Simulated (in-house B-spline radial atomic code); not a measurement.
Spin-orbit splittings of orbital energies (j = l + 1/2 less j = l - 1/2) and ratios of mean radii (lower j over upper j) along the 56-electron series, configuration [Kr] 4d10 4f10. Computed with an all-electron radial atomic-structure program (B-spline basis): Dirac-Hartree-Fock, average of the configuration, finite nuclei.

For ions that NIST doesn't list, the configuration is carried over from the isoelectronic series.

```tsv
ion	Z	splitting of 4f (eV)	radius ratio of 4f	splitting of 3p (eV)	radius ratio of 3p	splitting of 4d (eV)	radius ratio of 4d
Pa35+	91	12.166	0.98752	848.12	0.88739	45.339	0.9738
U36+	92	?	?	?	?	?	?
Np37+	93	13.954	0.987	950.38	0.88142	51.072	0.97279
Pu38+	94	14.916	0.98673	1005.47	0.87834	54.137	0.97227
Am39+	95	15.924	0.98645	1063.45	0.87518	57.34	0.97175
Cm40+	96	?	?	?	?	?	?
Bk41+	97	?	?	?	?	?	?
Cf42+	98	19.243	0.98561	1255.97	0.86528	67.815	0.97012
Es43+	99	20.453	0.98531	1326.87	0.86183	71.61	0.96956
Fm44+	100	21.717	0.98502	1401.4	0.8583	75.566	0.96899
Md45+	101	23.037	0.98472	1479.81	0.85469	79.685	0.96841
No46+	102	24.414	0.98441	1562.28	0.85099	83.973	0.96783
Lr47+	103	25.85	0.9841	1648.98	0.8472	88.435	0.96723
Rf48+	104	27.346	0.98378	1740.24	0.84332	93.075	0.96663
Db49+	105	28.904	0.98347	1836.26	0.83935	97.898	0.96602
Sg50+	106	30.526	0.98314	1937.31	0.83527	102.91	0.9654
```

Fill in the row of U36+.

splitting of 4f (eV): 13.038; radius ratio of 4f: 0.98726; splitting of 3p (eV): 897.93; radius ratio of 3p: 0.88444; splitting of 4d (eV): 48.141; radius ratio of 4d: 0.9733.

Fill in the row of Cm40+.

splitting of 4f (eV): 16.98; radius ratio of 4f: 0.98618; splitting of 3p (eV): 1124.45; radius ratio of 3p: 0.87195; splitting of 4d (eV): 60.684; radius ratio of 4d: 0.97121.

Fill in the row of Bk41+.

splitting of 4f (eV): 18.086; radius ratio of 4f: 0.98589; splitting of 3p (eV): 1188.56; radius ratio of 3p: 0.86866; splitting of 4d (eV): 64.174; radius ratio of 4d: 0.97067.

With what power of Z does the column «splitting of 4d (eV)» change over this range?

A fit of the logarithm of its size against log Z from Z = 91 to 106 has slope 5.37. An unscreened hydrogenic electron would give 4 at low Z; screening and relativity both raise the apparent power.

Timing: 16 timed runs behind this took 0.56 to 1.6 s of wall time each (median 0.97 s), on one thread (processor not recorded).
